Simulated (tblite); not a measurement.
C6H10BBrO.
SMILES with atom numbers: `[CH3:1][O:2]/[CH:3]=[CH:4]\[CH:5]=[C:6](/[CH3:7])[BH:8][Br:9]` (hydrogens: H10, H11, H12 on C1; H13 on C3; H14 on C4; H15 on C5; H16, H17, H18 on C7; H19 on B8)

Computed with GFN2-xTB (tblite), gas phase: L-BFGS steps from a force-field or distance-geometry start until the largest atomic force falls under 0.01 eV/Å.

Step 5: E = -743.3312 eV
```
atom  x, y, z in Å  |  force x, y, z in eV/Å
C1     -3.5431    0.7518   -0.7823   -0.062  -0.027   0.044
O2     -2.1748    0.5251   -0.5501    0.165   0.030  -0.047
C3     -1.7707   -0.1990    0.5119    0.060   0.090  -0.146
C4     -0.4617   -0.4280    0.7516   -0.017   0.018  -0.022
C5      0.5961    0.0676   -0.0732   -0.137   0.046  -0.047
C6      1.9324   -0.1169    0.1017    0.013  -0.013  -0.013
C7      2.4063   -0.9301    1.2810    0.056  -0.092   0.175
B8      2.9676    0.4721   -0.8655   -0.030  -0.143   0.230
Br9     2.5284    1.4919   -2.3713   -0.152   0.039  -0.047
H10    -3.6115    1.3570   -1.6857    0.127  -0.004  -0.006
H11    -4.0105    1.3065    0.0347    0.000  -0.050   0.135
H12    -4.0881   -0.1795   -0.9541   -0.005  -0.102   0.096
H13    -2.5201   -0.6048    1.1863   -0.105   0.090  -0.137
H14    -0.2163   -1.0188    1.6173    0.020  -0.034   0.059
H15     0.2683    0.6528   -0.9191   -0.107   0.064  -0.098
H16     2.0849   -0.4832    2.2221   -0.031   0.061  -0.029
H17     2.0055   -1.9429    1.2502   -0.041  -0.008  -0.072
H18     3.4888   -1.0077    1.3096    0.064   0.053  -0.086
H19     4.1085    0.2953   -0.6842    0.181  -0.019   0.012
```

Step 6: E = -743.3406 eV
```
atom  x, y, z in Å  |  force x, y, z in eV/Å
C1     -3.5424    0.7492   -0.7781   -0.053  -0.005   0.007
O2     -2.1698    0.5289   -0.5559    0.060  -0.035   0.059
C3     -1.7680   -0.1961    0.5075    0.021   0.093  -0.150
C4     -0.4598   -0.4268    0.7496   -0.126   0.009   0.006
C5      0.5931    0.0695   -0.0753    0.042  -0.004   0.006
C6      1.9305   -0.1185    0.1042   -0.055   0.023  -0.063
C7      2.4072   -0.9300    1.2801    0.055  -0.121   0.238
B8      2.9686    0.4655   -0.8557   -0.050  -0.016   0.041
Br9     2.5240    1.4874   -2.3641   -0.140   0.023  -0.024
H10    -3.6020    1.3540   -1.6826    0.037  -0.002   0.003
H11    -4.0119    1.3048    0.0416    0.070  -0.100   0.050
H12    -4.0897   -0.1846   -0.9500    0.073  -0.014   0.110
H13    -2.5253   -0.5986    1.1768   -0.051   0.090  -0.140
H14    -0.2163   -1.0168    1.6149    0.032  -0.056   0.090
H15     0.2622    0.6527   -0.9192   -0.083   0.094  -0.140
H16     2.0834   -0.4813    2.2201   -0.006   0.038  -0.024
H17     2.0035   -1.9419    1.2478   -0.011  -0.009  -0.052
H18     3.4924   -1.0052    1.3064   -0.028   0.045  -0.076
H19     4.1104    0.2971   -0.6870    0.212  -0.053   0.060
```

Step 7: E = -743.3468 eV
```
atom  x, y, z in Å  |  force x, y, z in eV/Å
C1     -3.5422    0.7472   -0.7750    0.000   0.011  -0.020
O2     -2.1656    0.5316   -0.5597   -0.050  -0.022   0.046
C3     -1.7668   -0.1927    0.5022    0.071   0.032  -0.062
C4     -0.4594   -0.4262    0.7487   -0.175   0.018  -0.001
C5      0.5921    0.0709   -0.0769   -0.027   0.006  -0.011
C6      1.9274   -0.1197    0.1057    0.065  -0.001  -0.027
C7      2.4086   -0.9317    1.2826   -0.006  -0.065   0.134
B8      2.9691    0.4607   -0.8483   -0.002   0.064  -0.088
Br9     2.5183    1.4844   -2.3590   -0.116   0.000   0.011
H10    -3.5943    1.3518   -1.6802   -0.038  -0.001   0.011
H11    -4.0117    1.3017    0.0476    0.106  -0.115   0.000
H12    -4.0896   -0.1887   -0.9450    0.113   0.033   0.105
H13    -2.5297   -0.5923    1.1670   -0.029   0.076  -0.120
H14    -0.2160   -1.0161    1.6144    0.020  -0.050   0.080
H15     0.2562    0.6542   -0.9218   -0.026   0.053  -0.081
H16     2.0822   -0.4791    2.2186    0.010   0.020   0.018
H17     2.0018   -1.9416    1.2452    0.013  -0.027  -0.018
H18     3.4947   -1.0027    1.3027   -0.069   0.029  -0.052
H19     4.1152    0.2976   -0.6881    0.141  -0.059   0.076
```

Task: Estimate the geometry and energy of step 8. (The exact step hangs on the optimiser's Hessian estimate; all steps are aligned on step 7, rigid shifts and turns removed.)

Result: E = -743.3508 eV, largest force 0.158 eV/Å
```
atom  x, y, z in Å  |  force x, y, z in eV/Å
C1     -3.5419    0.7462   -0.7734    0.039   0.013  -0.024
O2     -2.1638    0.5335   -0.5621   -0.057   0.002   0.008
C3     -1.7653   -0.1902    0.4981   -0.025   0.005  -0.010
C4     -0.4611   -0.4257    0.7485   -0.043  -0.004   0.021
C5      0.5900    0.0723   -0.0785    0.061  -0.017   0.011
C6      1.9268   -0.1211    0.1069   -0.009   0.013  -0.028
C7      2.4091   -0.9336    1.2859   -0.047  -0.002   0.012
B8      2.9702    0.4586   -0.8448    0.055   0.081  -0.124
Br9     2.5122    1.4827   -2.3559   -0.089  -0.017   0.034
H10    -3.5901    1.3504   -1.6786   -0.086   0.003   0.010
H11    -4.0097    1.2977    0.0518    0.105  -0.095  -0.010
H12    -4.0875   -0.1911   -0.9398    0.112   0.033   0.083
H13    -2.5332   -0.5868    1.1584   -0.024   0.054  -0.087
H14    -0.2155   -1.0165    1.6154   -0.009  -0.011   0.024
H15     0.2519    0.6561   -0.9247    0.013   0.014  -0.025
H16     2.0814   -0.4770    2.2184    0.016   0.002   0.050
H17     2.0008   -1.9422    1.2432    0.024  -0.038   0.014
H18     3.4954   -1.0005    1.2994   -0.078   0.010  -0.021
H19     4.1207    0.2967   -0.6874    0.042  -0.046   0.065
```

The energy changes by -0.0040 eV. The first-order estimate −F·Δx gives -0.0058 eV and the mean of the old and new forces, exact on a quadratic surface, -0.0040 eV. The step makes an angle of 55° with the force vector and moves no atom by more than 0.011 Å.

The cost below is that of the whole relaxation. Time: 0.33 s of wall time. Hardware: Arm Neoverse V2, one thread, shared host with 32 logical CPUs at a one-minute load of 26.
